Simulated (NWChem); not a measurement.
Molecule: GaH5S; SMILES of its parts S.[GaH3]

```xyz
7

Ga     0.0014    -0.9944    -0.0002
H      1.3827    -1.1508     0.7509
H     -1.3489    -1.1492     0.8052
H     -0.0298    -1.1241    -1.5779
S      0.0075     1.6832     0.0628
H      0.9828     1.8829    -0.8480
H     -0.9785     1.8895    -0.8349
```
Atoms are numbered in this order, from 1.

Program: NWChem. Pople sets run with spherical d functions. Coordinates come from a B3LYP/6-31G* (spherical d) optimisation. B3LYP is NWChem's, with the RPA form of VWN correlation. Vzz is the largest principal value of the second derivative of the potential at the nucleus (NWChem prints the opposite sign); η is the asymmetry. Non-relativistic.

For level B3LYP/cc-pVTZ:

| Quantity | Value |
|---|---|
| Vzz Ga1 (a.u.) | 2.929 |
| Vzz S5 (a.u.) | -2.092 |

Q: What are these values for level Hartree-Fock/6-31G*?

A: 
- Vzz Ga1 (a.u.): 2.603
- Vzz S5 (a.u.): -2.176
